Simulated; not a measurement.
Consider the formal exchange of groups at the Si–C bond: `CC(O)[SiH2]O` + `N[SiH2]F` → `N[SiH](F)[SiH2]O` + `CCO`.

Program: an electronic-structure code. Geometries: PBE0-D4/def2-TZVP. ΔE: electronic, gas phase. CCSD(T)/CBS is the MP2 limit (def2-TZVPP, def2-QZVPP) plus CCSD(T) − MP2 in def2-TZVPP, frozen cores. Functionals use def2-TZVPP. Each species was taken in one conformer, which may not be the lowest.

CCSD(T)/CBS gives +5.6 kJ/mol.

Problem. Another level gave +0.6 kJ/mol. Which?
A. RPA@PBE/def2-TZVPP
B. r2SCAN/def2-TZVPP
C. PBE/def2-TZVPP
D. BLYP/def2-TZVPP

Solution. B. r2SCAN 0.6, PBE -10.2, BLYP -4.6, RPA@PBE/def2-TZVPP 7.4 kJ/mol.

Problem. What do rigid-rotor, harmonic-oscillator terms from PBE0-D4/def2-TZVP frequencies (298.15 K, 1 bar) make of the CCSD(T)/CBS value? (An estimate is asked.)

Solution. The program gave: ΔZPE = +6.6 kJ/mol, ΔH = +13.4 kJ/mol, ΔS = 12 J/(mol·K), ΔG = +9.7 kJ/mol. Modes under 50 cm⁻¹ make the entropy rough.

Largest T1 diagnostic among the species: 0.012.

From BLYP to BHLYP (50 % exact exchange), in def2-TZVPP and without D4, ΔE moves by +7.0 kJ/mol. At CCSD(T), def2-SVP lies +3.3 kJ/mol from the extrapolated value and def2-TZVPP +0.7 kJ/mol. Leaving LDA and LC-ωPBE aside and taking each functional with its dispersion term where it has one, the values, not all of them listed here, spread over 18.4 kJ/mol, from PBE-D4 to ωB97M-V. LDA lies +8.9 kJ/mol from PBE without D4.

CCSD(T)/CBS has its own doubt, a few kJ/mol and more with outer-core shells, so smaller differences from it don't rank the levels.

Wall-clock times of runs on species here (7 to 13 atoms): PBE-D4/def2-TZVPP single point (4 runs), 1.7 to 3 s each; CCSD(T)/def2-SVP single point (4 runs), 1 to 7.5 s each; MP2/def2-QZVPP single point (4 runs), 8.5 to 29 s each; PBE0-D4/def2-TZVP vibrational analysis (4 runs), 43 s to 3 min each. They ran on 2 to 4 threads of Arm Neoverse V1 or Intel Xeon 6975P-C (where recorded). Some hosts were shared with other jobs. The program was a development build.
